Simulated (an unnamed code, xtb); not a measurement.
PBE-D3(BJ) against CCSD(T) for [CH2F]+, multiplicity 1. Each level is taken at its own relaxed geometries (xtb for GFN1-xTB; the unnamed code for the rest; where no basis is named, def2-TZVP; correlated levels with the program's default frozen cores; DFT functionals carry a dispersion term only where D3 is named; B3LYP without a tag has the VWN-RPA local term).

The structure compared is the lowest at CCSD(T) among those that both levels reach and that pass the checks made (modes over 15 cm⁻¹, clear bonding, no singlet with degenerate open orbitals and, where defined, T1 under 0.022 for singlets or 0.03 for open shells and <S²> within 0.1 of the pure value). Its geometry at CCSD(T):

```xyz
4

C      0.0294     0.0510     0.0068
H      1.1221    -0.0087     0.0635
H     -0.5686     0.9674     0.0635
F     -0.5829    -1.0096    -0.1337
```
Charge +1, spin multiplicity 1.

```json
[
 {"quantity": "mean C–H bond (Å)", "GFN1-xTB": "1.100", "B3LYP/6-31G*": "1.097", "HF/STO-3G": "1.127", "HF": "1.083", "LDA/6-31G*": "1.112", "PBE-D3(BJ)": "1.106", "MP2": "1.092", "CCSD(T)": "1.096", "PBE-D3(BJ) − CCSD(T)": "+0.010"},
 {"quantity": "mean F–C bond (Å)", "GFN1-xTB": "1.224", "B3LYP/6-31G*": "1.240", "HF/STO-3G": "1.265", "HF": "1.210", "LDA/6-31G*": "1.236", "PBE-D3(BJ)": "1.241", "MP2": "1.230", "CCSD(T)": "1.233", "PBE-D3(BJ) − CCSD(T)": "+0.008"},
 {"quantity": "highest mode (cm⁻¹)", "GFN1-xTB": "3000", "B3LYP/6-31G*": "3257", "HF/STO-3G": "3578", "HF": "3380", "LDA/6-31G*": "3133", "PBE-D3(BJ)": "3116", "MP2": "3274", "CCSD(T)": "3224", "PBE-D3(BJ) − CCSD(T)": "-108"},
 {"quantity": "harmonic zero-point energy (kcal/mol)", "GFN1-xTB": "15.43", "B3LYP/6-31G*": "17.08", "HF/STO-3G": "18.25", "HF": "18.06", "LDA/6-31G*": "16.49", "PBE-D3(BJ)": "16.37", "MP2": "17.25", "CCSD(T)": "16.99", "PBE-D3(BJ) − CCSD(T)": "-0.62"}
]
```

The ab initio and DFT runs are restricted. Only some starts were tried; other isomers or loose complexes may lie lower. Modes are matched by rank, not by symmetry. 

CCSD(T) is a level with limits of its own, so these are differences from it and not errors. Differences are taken before rounding.
Bonds are judged by distance (1.2 times the sum of covalent radii, 1.32 for bridging hydrogen, 1.5 where pieces are held stiffly; atoms across a flat four-ring of two O, N, S or halogen bridges, and doubly bridged s-block atoms, are not joined).
